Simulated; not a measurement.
C₉H₇CuF₆O₂⁺, that is Cu(hfac)(C2Me2) with one electron fewer. Charge 1, multiplicity 2. Geometry PBE-D4/def2-SVP, that of the neutral singlet.

Cartesian coordinates in Å:
```
Cu 0.539 0.328 -0.557
O 0.669 -1.194 0.672
C -0.288 -1.510 1.443
C 0.028 -2.728 2.339
F 0.468 -3.758 1.590
F -1.045 -3.153 3.043
F 1.000 -2.406 3.220
C -1.544 -0.885 1.584
C -1.918 0.269 0.864
C -3.292 0.905 1.171
F -3.939 1.204 0.029
F -3.117 2.051 1.866
F -4.089 0.096 1.903
O -1.252 0.905 -0.010
H -2.259 -1.307 2.298
C 2.136 0.513 -1.693
C 3.327 -0.350 -1.672
C 1.316 1.429 -1.995
C 0.705 2.598 -2.647
H 3.058 -1.409 -1.858
H 4.055 -0.031 -2.447
H 3.830 -0.314 -0.685
H 1.338 2.954 -3.486
H 0.577 3.434 -1.929
H -0.302 2.357 -3.044
```

LC-ωPBE has ω = 0.4 bohr⁻¹. Single mean-field runs in def2-TZVP are fitted with def2-universal-jkfit.

Task: Estimate the α-spin orbital energies around the gap (eV) with PBE-D4/def2-TZVP, PBE0-D4/def2-TZVP, LC-ωPBE/def2-TZVP.

Result: 
```json
{"orbital": "HOMO−5", "PBE-D4/def2-TZVP": "-12.33", "PBE0-D4/def2-TZVP": "-14.54", "LC-ωPBE/def2-TZVP": "-16.64"}
{"orbital": "HOMO−4", "PBE-D4/def2-TZVP": "-12.14", "PBE0-D4/def2-TZVP": "-14.09", "LC-ωPBE/def2-TZVP": "-16.48"}
{"orbital": "HOMO−3", "PBE-D4/def2-TZVP": "-11.74", "PBE0-D4/def2-TZVP": "-13.14", "LC-ωPBE/def2-TZVP": "-16.40"}
{"orbital": "HOMO−2", "PBE-D4/def2-TZVP": "-11.61", "PBE0-D4/def2-TZVP": "-13.09", "LC-ωPBE/def2-TZVP": "-15.31"}
{"orbital": "HOMO−1", "PBE-D4/def2-TZVP": "-11.26", "PBE0-D4/def2-TZVP": "-12.67", "LC-ωPBE/def2-TZVP": "-15.02"}
{"orbital": "HOMO", "PBE-D4/def2-TZVP": "-10.94", "PBE0-D4/def2-TZVP": "-12.64", "LC-ωPBE/def2-TZVP": "-14.37"}
{"orbital": "LUMO", "PBE-D4/def2-TZVP": "-7.93", "PBE0-D4/def2-TZVP": "-7.19", "LC-ωPBE/def2-TZVP": "-5.59"}
{"orbital": "LUMO+1", "PBE-D4/def2-TZVP": "-6.39", "PBE0-D4/def2-TZVP": "-5.42", "LC-ωPBE/def2-TZVP": "-2.33"}
{"orbital": "LUMO+2", "PBE-D4/def2-TZVP": "-5.44", "PBE0-D4/def2-TZVP": "-4.29", "LC-ωPBE/def2-TZVP": "-2.13"}
{"orbital": "LUMO+3", "PBE-D4/def2-TZVP": "-4.93", "PBE0-D4/def2-TZVP": "-4.05", "LC-ωPBE/def2-TZVP": "-2.00"}
{"orbital": "LUMO+4", "PBE-D4/def2-TZVP": "-4.89", "PBE0-D4/def2-TZVP": "-3.86", "LC-ωPBE/def2-TZVP": "-0.97"}
{"orbital": "LUMO+5", "PBE-D4/def2-TZVP": "-3.13", "PBE0-D4/def2-TZVP": "-2.10", "LC-ωPBE/def2-TZVP": "0.14"}
{"orbital": "β HOMO", "PBE-D4/def2-TZVP": "-10.85", "PBE0-D4/def2-TZVP": "-11.96", "LC-ωPBE/def2-TZVP": "-13.99"}
{"orbital": "β LUMO", "PBE-D4/def2-TZVP": "-10.73", "PBE0-D4/def2-TZVP": "-10.23", "LC-ωPBE/def2-TZVP": "-8.49"}
```

Wall times with 25 atoms in the input: PBE-D4/def2-TZVP single point, 5.5 s; LC-wPBE/def2-TZVP single point, 7 s; PBE0-D4/def2-TZVP single point, 8 s. They ran on one NVIDIA H100 GPU, with 2 threads of AMD EPYC 7R13. Launch command: `dft run in.yaml --threads 2 --pin off --events-out ev --progress --plain --max-ram 31744MiB --backend cuda --devices 0, --max-vram 18GiB`. The times give a sense of scale, and aren't a controlled comparison. The hosts and some GPUs were shared, so the times are rough. The program was a development build.
